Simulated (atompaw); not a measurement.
**Building the PAW (atompaw) potential for manganese (Mn) (LDA (PW92), scalar-relativistic).**

manganese, PAW, made with atompaw 4.2.0.5 (LDA (PW92), scalar-relativistic). Core [Ne], reference 3s2 3p6 3d5 4s1.5 4p0 (charge +0.5). Waves: 3s (bound): rc 1.05 bohr; 4s (bound): rc 1.40 bohr; 3p (bound): rc 1.00 bohr; 4p (bound, empty): rc 2.20 bohr; 3d (bound): rc 2.20 bohr; 3d channel at -0.35 Ry: rc 2.20 bohr. Local part: ultrasoft scheme with l = 3 at 0 Ry, radius 1.50 bohr. Core correction: smooth core density matched at 1.90 bohr. Augmentation charge: besselshape compensation charge, radius 2.12 bohr; PAW radius 2.20 bohr; waves and projectors: custom polynom vanderbiltortho.

What the tests gave:

```json
{
  "Cutoffs needed": "70 Ry and 110 Ry (the cutoffs (Ry, on a coarse ladder) from which the occupation-weighted sum of valence levels, in a spherical-Bessel basis at the reference potential, stays within 10 and 1 mRy of its value at 400 Ry)",
  "Ghost test": "no extra level below or beside the all-electron valence levels (s, p, d, f tested) (spherical-Bessel basis up to 400 Ry, 20 bohr box)",
  "Lowest eigenvalue of the overlap operator": "0.45 (s channel)",
  "Overlap eigenvalues printed by atompaw (projector basis)": "0.363, 0.531, 0.873, 71.8, 771, 2.72e+03",
  "Share of each valence orbital outside the PAW sphere": "3s 0 %, 4s 73 %, 3p 1 %, 4p 89 %, 3d 9 %"
}
```

Generation and tests took about 2.2 s on one core of a shared server CPU.
